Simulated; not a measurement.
`O[SiH]([SiH3])S` and `O=C[SiH](O)S` differ in one atom or group.

PBE0-D4/def2-TZVP geometries, multiplicity 1. Each molecule was computed in one conformer, which needn't be the lowest.

| property | `O[SiH]([SiH3])S` |
| --- | --- |
| size of the dipole moment (PBE/def2-TZVPP) / D | 1.59 |
| HOMO–LUMO gap (PBE/def2-TZVPP) / eV | 5.23 |
| size of the dipole moment (ωB97M-V/def2-TZVPP) / D | 1.62 |
| HOMO–LUMO gap (B3LYP/def2-TZVPP) / eV | 6.82 |
| HOMO energy (PBE0/def2-TZVPP) / eV | -7.61 |
| HOMO–LUMO gap (ωB97M-V/def2-TZVPP) / eV | 11.16 |

Question: What does the change do to each property? (An estimate is asked.)

Answer: Computed: 
```tsv
property	`O=C[SiH](O)S`	shift
size of the dipole moment (PBE/def2-TZVPP) / D	1.02	-0.57
HOMO–LUMO gap (PBE/def2-TZVPP) / eV	2.79	-2.44
size of the dipole moment (ωB97M-V/def2-TZVPP) / D	1.13	-0.49
HOMO–LUMO gap (B3LYP/def2-TZVPP) / eV	4.88	-1.94
HOMO energy (PBE0/def2-TZVPP) / eV	-7.33	0.28
HOMO–LUMO gap (ωB97M-V/def2-TZVPP) / eV	9.87	-1.29
```

With PBE0 the HOMO rises by 0.28 eV and the LUMO falls by 1.67 eV, so the gap narrows by about 1.95 eV. PBE moves the HOMO by 0.50 eV and ωB97M-V by 0.18 eV. Dipoles are sizes alone; their direction can turn.

B3LYP here is the variant with VWN-RPA as its local correlation; programs differ in this.

Positive LUMOs are unbound, so they and the gaps depend on the basis.

Wall-clock times of runs on species here (9 to 10 atoms): PBE0-D4/def2-TZVPP single point (2 runs), 2 to 3.8 s each on 2 to 4 threads; B97M-V/def2-TZVPP single point, 9 s on 2 threads; PBE0-D4/def2-TZVP relaxation (2 runs), 26 to 39 s each on 2 to 4 threads; PBE0-D4/def2-TZVP vibrational analysis, 2.3 min on 2 threads. They ran on AMD EPYC 9B14 or Intel Xeon Platinum 8488C. The hosts were shared with other jobs. The program was a development build.
